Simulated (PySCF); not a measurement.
## (OMe)3Zr-S-SiH3 in a uniform electric field

Compound: (OMe)3Zr-S-SiH3, C₃H₁₂O₃SSiZr (singlet state).
Cartesian coordinates in Å at the PBE0-D3(BJ)/def2-SVP level; atoms count from 1:
```
atom  x, y, z in Å
Zr1    0.187    0.235    0.363
O2    -0.767    0.540   -1.269
C3    -1.432    0.750   -2.464
O4     1.469   -1.174    0.153
C5     2.410   -2.185    0.088
O6     1.012    1.822    1.047
C7     1.655    2.974    1.465
S8    -1.510   -0.454    2.044
Si9   -2.741   -1.624    0.755
H10   -2.501    0.953   -2.283
H11   -1.009    1.613   -3.007
H12   -1.359   -0.136   -3.119
H13    2.555   -2.526   -0.952
H14    2.090   -3.055    0.688
H15    3.387   -1.846    0.476
H16    2.727    2.947    1.204
H17    1.574    3.089    2.560
H18    1.210    3.870    0.997
H19   -3.439   -2.669    1.561
H20   -1.932   -2.317   -0.300
H21   -3.772   -0.790    0.065
```

Level: wB97X-D/def2-SVPD (PySCF); nuclei fixed, core orbitals frozen in the response. Permanent dipole (2.238, 0.920, -2.371) D (1 au = 2.5417 D). Static polarisability (au):

```
x   152.59  11.97   4.01
y    11.97 144.31   2.07
z     4.01   2.07 134.85
```

Only the terms in μ and α are kept: μ(F) = μ + αF and ΔE = −μ·F − ½ F·αF.

Apply 0.001 au along ±x, ±y and ±z in turn. Tabulate induced and total dipoles and both energy terms.

```csv
field along,induced x (D),induced y (D),induced z (D),total size (D),−μ·F (kJ/mol),−½F·αF (kJ/mol)
+x,0.388,0.030,0.010,3.657,-2.312,-0.200
−x,-0.388,-0.030,-0.010,3.144,+2.312,-0.200
+y,0.030,0.367,0.005,3.521,-0.950,-0.189
−y,-0.030,-0.367,-0.005,3.290,+0.950,-0.189
+z,0.010,0.005,0.343,3.166,+2.449,-0.177
−z,-0.010,-0.005,-0.343,3.628,-2.449,-0.177
```

For the field (-0.0009, 0.0008, -0.0005) au, what is the induced dipole, and what angle does it make with the field?

αF = (-0.330, 0.263, -0.176) D, at 2.8° to the field. The polarisability along this direction, F·αF/F², is 137.87 au, against a mean of 143.92 au.

At what field along the permanent dipole would the induced dipole along it equal the permanent one, in this linear picture?

The polarisability along the dipole is 143.09 au, so F = 1.3328 au / 143.09 au = 0.0093 au = 0.48 V/Å; higher-order terms are ignored.

What field makes μF equal to kT at 400 K?

kT = 1.2667 × 10⁻³ Eh, so F = 0.00095 au = 4.89 MV/cm.

A unit point charge sits 18 Å away. Estimate the induction energy −αe²/2R⁴ with the mean polarisability, treating the molecule as a point.

R = 34.02 bohr, so the energy is −143.9/(2 × 34.02⁴) Eh = -0.141 kJ/mol. The charge–dipole term at its most favourable orientation, −μe/R², is -3.02 kJ/mol.

Geometry: PBE0-D3(BJ)/def2-SVP; no solvent, vibrations or thermal averaging. Atoms past krypton carry effective core potentials; spin–orbit coupling is left out.

The pairwise dispersion term of wB97X-D wasn't added to the energies; at a given geometry it leaves orbitals and properties as they are.

The TDDFT wB97X-D/def2-SVPD run behind this (21 atoms in its input) took 2.1 min of wall time on one thread of Intel Xeon 6975P-C, with a peak memory of 1.7 GiB. The host was shared with other jobs.
